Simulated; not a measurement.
Ideal-gas functions of `N[AsH][SiH3]` at 400 K and 1 bar, from a frequency run at PBE0-D4/def2-TZVP.

Molar mass 123.06 g/mol, point group C1 (symmetry number 1), electronic degeneracy 1, moments of inertia 53.805, 153.554, 195.629 u Å². Harmonic wavenumbers (cm⁻¹, unscaled): 132, 142, 240, 359, 459, 533, 565, 702, 724, 807, 879, 931, 942, 991, 1586, 2119, 2208, 2224, 2239, 3543, 3642.

Use S(trans) = R[1.5 ln M + 2.5 ln T − 1.1517]; rotational temperatures θ = 24.2544 K / I; S(rot) = R[ln(√π/σ · √(T³/θAθBθC)) + 1.5]; for each mode x = 1.438777 ν̃/T, S = R[x/(eˣ − 1) − ln(1 − e⁻ˣ)] and H = RT x/(eˣ − 1); 1 cm⁻¹ = 0.0119627 kJ/mol; R = 8.31446 J/(mol·K).

Problem. By hand: the entropy, in J/(mol·K).

Solution. Translation 175.0. Rotation: θ = 0.4508, 0.158, 0.124 K, giving 111.6. Vibration, mode by mode: 14.59, 13.99, 9.79, 6.74, 5.03, 4.07, 3.72, 2.52, 2.37, 1.87, 1.52, 1.31, 1.27, 1.10, 0.19, 0.04, 0.03, 0.03, 0.02, 0.00, 0.00, in all 70.2. Electronic 0.0. Sum 356.8 J/(mol·K).

Problem. By hand: H − E and G − E in kJ/mol, counted from the electronic energy.

Solution. Zero-point energy ½ × 25967 × 0.0119627 = 155.3; thermal vibration 16.0; translation, rotation and pV give 4 RT = 13.3. H − E = 184.6 kJ/mol, and G − E = 184.6 − 400 × 356.8/1000 = 41.9 kJ/mol.

Vibration gives 20 % of the entropy, 28.6 J/(mol·K) of it from the modes under 150 cm⁻¹: soft modes count most, and the harmonic formula is weakest for them. The sum counts one conformer and one mirror image; others add a mixing term.

Wall times of runs on this molecule (9 atoms): PBE0-D4/def2-TZVP relaxation, 38 s; PBE0-D4/def2-TZVP vibrational analysis, 2.5 min. They ran on 2 threads of Arm Neoverse V1. The hosts were shared, and the program was a development build.
